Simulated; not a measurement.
```yaml
crystal:
  periodic: [false, false, false]
  atoms:
    - {symbol: C, position_ang: [-0.158859, 1.576155, -0.720686]}
    - {symbol: Si, position_ang: [0.424095, -0.116424, -0.959215]}
    - {symbol: Al, position_ang: [0.094410, -1.496660, 0.915477]}
    - {symbol: O, position_ang: [-0.690712, -0.795749, 2.165604]}
    - {symbol: H, position_ang: [0.345712, 2.031321, 0.077458]}
    - {symbol: H, position_ang: [-1.182796, 1.585374, -0.496639]}
    - {symbol: H, position_ang: [-0.002675, 2.152202, -1.582676]}
    - {symbol: H, position_ang: [-0.239352, -0.698227, -2.091763]}
    - {symbol: H, position_ang: [1.818492, -0.102976, -1.299842]}
    - {symbol: H, position_ang: [0.534353, -2.953384, 1.063549]}
    - {symbol: H, position_ang: [-0.879980, -1.236257, 2.948508]}
basis:
  gaussian: {orbitals: "6-31G*"}
hamiltonian: {xc: {name: HF}}
correlation: {method: mp2, frozen_orbitals: {C: 9}}
scf: {lower_state_search: off}
output: {forces: true}
```

```sh
$ dft run in.yaml --threads 2 --pin off --events-out ev --progress --plain --max-ram 4352MiB
```

**Question.** How does the program answer? (Estimate.)

**Answer.** The calculation gave: The program refused the input.
```
Functional definition: HF
Error: "frozen_orbitals" has no count for Si
```
